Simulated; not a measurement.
All-electron atom: As10+ in [Ar] 3d5.

All-electron calculation, scalar-relativistic Kohn-Sham, LDA (Slater exchange, Perdew-Wang correlation), spin-polarised, spherical densities, finite nucleus; open shells are filled with parallel spins first; Fermi nuclear charge, rms radius 4.0968 fm. Program: a radial shooting solver on a logarithmic mesh with Libxc functionals.

Energy parts (eV):
total: -60346.217
kinetic: 61519.940
electron-nucleus: -139656.110
Hartree: 19764.521
exchange-correlation: -1974.567

Orbitals (lengths in bohr, moments of r in powers of bohr; <r^-3> diverges for s and p1/2; r(90%) holds 90 % of the orbital's charge):
orbital,occ.,eigenvalue (eV),<r^-3>,r(90%),<1/r>,<r^2>
1s up,1,-11958.09,-,0.0814,33.42,0.002794
1s down,1,-11957.98,-,0.0814,33.42,0.002794
2s up,1,-1749.484,-,0.314,7.357,0.04857
2s down,1,-1743.044,-,0.313,7.374,0.04837
2p up,3,-1567.574,1103,0.289,7.214,0.03849
2p down,3,-1562.630,1109,0.289,7.229,0.03828
3s up,1,-427.4269,-,0.834,2.538,0.3656
3s down,1,-418.1753,-,0.839,2.518,0.3700
3p up,3,-370.1336,182.8,0.856,2.421,0.3750
3p down,3,-360.9164,178.8,0.864,2.399,0.3810
3d up,5,-277.3957,23.39,0.873,2.223,0.3609
3d down,0,-267.4613,22.91,0.888,2.199,0.3723

The highest occupied level is 3d up at -277.40 eV. Summed over all electrons, <r^2> = 5.141 bohr^2, which gives a Langevin (diamagnetic) susceptibility term of -4.07 x 10^-6 cm^3/mol.

Run time: the run behind this took 0.1 s (wall time) on one thread (processor not recorded).
